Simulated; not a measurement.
CH₅B₂NO (`B/C=N\BO`), 10 atoms. The species carries charge 0 and has multiplicity 1. All runs use 2 threads of an Arm Neoverse V2 on a shared host. Correlated methods freeze the cores.

(1) Give the basis size and wall time and peak host memory of each of these runs. RKS SPW92 (LDA)/def2-TZVPP energy; RKS PBE0-D4/def2-TZVP relaxation (11 steps); RKS ωB97M-V/def2-QZVPP energy; RKS PBE0-D4/def2-TZVP frequencies; RKS PBE0-D4/def2-QZVPP energy; RKS ωB97M-V/def2-SVP energy; RKS ωB97M-V/def2-TZVPP energy and forces; RHF-CCSD(T)/def2-SVP energy; RKS PBE0-D4/def2-SVP energy; direct RPA on PBE orbitals/def2-TZVPP energy; RKS LC-ωPBE/def2-TZVPP energy; RKS B2PLYP (frozen core)/def2-TZVPP energy. (Estimate.)

Answers

(1) The program gave: Other jobs shared the machine, so times are rough.

```json
{"level": "RKS PBE0-D4/def2-SVP", "job": "energy", "functions": "95", "wall time": "1.3 s", "peak host memory (GiB)": "0.17"}
{"level": "RKS SPW92 (LDA)/def2-TZVPP", "job": "energy", "functions": "225", "wall time": "1.5 s", "peak host memory (GiB)": "0.23"}
{"level": "RKS LC-ωPBE/def2-TZVPP", "job": "energy", "functions": "225", "wall time": "3.3 s", "peak host memory (GiB)": "0.33"}
{"level": "RKS ωB97M-V/def2-SVP", "job": "energy", "functions": "95", "wall time": "4.9 s", "peak host memory (GiB)": "0.25"}
{"level": "RHF-CCSD(T)/def2-SVP", "job": "energy", "functions": "95", "wall time": "6 s", "peak host memory (GiB)": "0.39"}
{"level": "RKS B2PLYP (frozen core)/def2-TZVPP", "job": "energy", "functions": "225", "wall time": "7 s", "peak host memory (GiB)": "0.52"}
{"level": "direct RPA on PBE orbitals/def2-TZVPP", "job": "energy", "functions": "225", "wall time": "7.5 s", "peak host memory (GiB)": "0.49"}
{"level": "RKS PBE0-D4/def2-QZVPP", "job": "energy", "functions": "435", "wall time": "9.5 s", "peak host memory (GiB)": "1.1"}
{"level": "RKS ωB97M-V/def2-TZVPP", "job": "energy and forces", "functions": "225", "wall time": "14 s", "peak host memory (GiB)": "0.64"}
{"level": "RKS ωB97M-V/def2-QZVPP", "job": "energy", "functions": "435", "wall time": "25 s", "peak host memory (GiB)": "1.4"}
{"level": "RKS PBE0-D4/def2-TZVP", "job": "relaxation (11 steps)", "functions": "185", "wall time": "48 s", "peak host memory (GiB)": "0.4"}
{"level": "RKS PBE0-D4/def2-TZVP", "job": "frequencies", "functions": "185", "wall time": "2.8 min", "peak host memory (GiB)": "0.39"}
```

LC-ωPBE has ω = 0.4 bohr⁻¹.
